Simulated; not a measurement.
Reactions of CH$_{8}$OSSi$_{2}$ (`CO[SiH2]S[SiH3]`).

Isolated molecules relaxed with PBE0-D4/def2-TZVP; ΔE leaves out vibrations. CBS: MP2 limit from def2 TZ/QZ plus the TZ coupled-cluster correction, frozen cores. This one scheme is used for every species. DFT in def2-TZVPP. Elements past krypton have def2 core potentials. For Nb outer-core shells are correlated without core-valence functions, which leaves a few kJ/mol of doubt a bond. One conformer a species, not always the lowest.

```
                                                                                      reaction  ωB97X-V (eV)  PBE-D4 (eV)  CCSD/CBS(def2) (eV)  CCSD(T)/CBS(def2) (eV)
                   `CO[SiH2]S[SiH3]` + `[SiH3]C(Cl)Cl` → `[SiH3]C([SiH3])(Cl)Cl` + `CO[SiH2]S`          0.75         0.75                 0.74                    0.73
`CO[SiH2]S[SiH3]` + `[NH]=[Nb]([OH])([OH])[F]` → `C[O][Nb](=[NH])([OH])[F]` + `O[SiH2]S[SiH3]`         -0.07        -0.10                -0.09                   -0.10
                                       `CO[SiH2]S[SiH3]` + `CCBS` → `CCBS[SiH3]` + `CO[SiH2]S`          0.19         0.21                 0.18                    0.19
                                         `CO[SiH2]S[SiH3]` + `CCO` → `CCO[SiH2]OC` + `[SiH3]S`         -0.40        -0.25                -0.42                   -0.38
                                   `CO[SiH2]S[SiH3]` + `CO[SiH3]` → SiH₄ + `CO[SiH2]S[SiH2]OC`         -0.10        -0.10                -0.07                   -0.08
                                           `CO[SiH2]S[SiH3]` + `BN` → `BN[SiH2]OC` + `[SiH3]S`          0.24         0.36                 0.20                    0.24
            `CO[SiH2]S[SiH3]` + `[CH3][Al]([F])[SH]` → `[CH3][Al]([F])[S][SiH3]` + `CO[SiH2]S`          0.08         0.10                 0.08                    0.09
                               `CO[SiH2]S[SiH3]` + `OB[SiH3]` → `CO[SiH2][SiH3]` + `OBS[SiH3]`         -0.12        -0.21                -0.10                   -0.11
                                         `CO[SiH2]S[SiH3]` + CH₃NH₂ → `CN[SiH2]OC` + `[SiH3]S`          0.07         0.16                 0.07                    0.10
```

Largest T1 diagnostic: 0.021, for `[NH]=[Nb]([OH])([OH])[F]`.

Wall times of runs on species here (5 to 17 atoms): PBE-D4/def2-TZVPP single point (24 runs), 0.6 to 9.1 s each on 2 to 4 threads, plus one NVIDIA H100 GPU for 3 of the runs; wB97X-V/def2-TZVPP single point (24 runs), 1.8 to 34 s each on 2 to 4 threads, plus one NVIDIA H100 GPU for 3 of the runs; PBE0-D4/def2-TZVP relaxation (24 runs), 2 s to 2.8 min each on 2 to 4 threads, plus one NVIDIA H100 GPU for 5 of the runs; PBE0-D4/def2-TZVP vibrational analysis (17 runs), 9 s to 4.3 min each on 2 to 4 threads, plus one NVIDIA H100 GPU for 2 of the runs. They ran on various AMD EPYC, Arm Neoverse and Intel Xeon processors (where recorded). Some hosts and some GPUs were shared with other jobs. The program was a development build.
